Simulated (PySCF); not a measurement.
Input for PySCF:
```python
from pyscf import gto, scf
from pyscf.prop import polarizability

mol = gto.M(
    atom='''
C     1.78786346    0.54460960   -0.26647939
C     0.83951259   -0.28602686    0.60204486
C    -0.53832909   -0.29984926   -0.02900577
C    -1.43563260    0.83652021    0.38967670
O    -0.87910135   -1.14642752   -0.81455058
H     2.79116483    0.52513269    0.15203241
H     1.45815961    1.57970869   -0.32267066
H     1.82423961    0.13841277   -1.27441945
H     1.21159444   -1.31018975    0.65534406
H     0.79190770    0.13531277    1.60666461
H    -0.89764646    1.78027411    0.35254759
H    -1.75304288    0.66921555    1.41782381
H    -2.31405228    0.88203116   -0.24833613
''',
    basis='6-31g',
    verbose=4,
)

mf = scf.RHF(mol)
mf.kernel()
alpha = mf.Polarizability().polarizability()[2, 2]
print('alpha_zz =', alpha)
```

### Question
What HOMO energy does HF/6-31G, polarisability (PySCF) give?

### Answer
-10.93 eV

### Question
Give the nuclear repulsion energy at the level HF/6-31G, polarisability.

### Answer
177.2625 Eh

### Question
Predict the Mulliken (on the basis functions themselves) charges in atom order from HF/6-31G, polarisability.

### Answer
C1 -0.46, C2 -0.39, C3 0.48, C4 -0.54, O5 -0.53, H6 0.17, H7 0.16, H8 0.18, H9 0.20, H10 0.17, H11 0.18, H12 0.19, H13 0.20

### Question
Predict the HOMO-LUMO gap from HF/6-31G, polarisability.

### Answer
15.14 eV
